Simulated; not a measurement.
Reactions of CH3BClFZn, SMILES `[F][Zn][CH2]BCl`.

Program: an electronic-structure code. Geometries: PBE0-D4/def2-TZVP. ΔE: electronic, gas phase. CCSD(T)/CBS is the MP2 limit (def2-TZVPP, def2-QZVPP) plus CCSD(T) − MP2 in def2-TZVPP, frozen cores. def2 core potentials past Kr. For Ge, Sn outer-core shells are correlated without core-valence functions, which leaves a few kJ/mol of doubt a bond. Scalar relativity is left out up to krypton. Each species was taken in one conformer, which may not be the lowest.

(1) Order these by ΔE at CCSD(T)/CBS, lowest first. (Estimate.)
A. `[F][Zn][CH2]BCl` + `C[CH](C)[SnH3]` → `C[CH](C)[Zn][F]` + `ClB[CH2][SnH3]`
B. `[F][Zn][CH2]BCl` + `[CH3][GeH]([SiH3])[Cl]` → `[SiH3][GeH]([Cl])[BH]Cl` + `C[CH2][Zn][F]`
C. `[F][Zn][CH2]BCl` + `BCCl` → `[F][Zn][CH2]Cl` + `BCBCl`
D. `[F][Zn][CH2]BCl` + `SC1CO1` → `[F][Zn][CH]1CO1` + `SCBCl`
E. `[F][Zn][CH2]BCl` + `B[SiH2]N` → `[BH2][Zn][F]` + `N[SiH2]CBCl`

Largest T1 diagnostic: 0.016, for `[BH2][Zn][F]`.

## Answers

(1) E (-0.13 eV), A (+0.18 eV), C (+0.29 eV), D (+0.69 eV), B (+1.03 eV).

Wall times of runs on species here: PBE0-D4/def2-TZVP vibrational analysis (12 runs), 37 s to 3.1 min each. They ran on 2 to 8 threads of various Arm Neoverse and Intel Xeon processors. Shared hosts; development build.
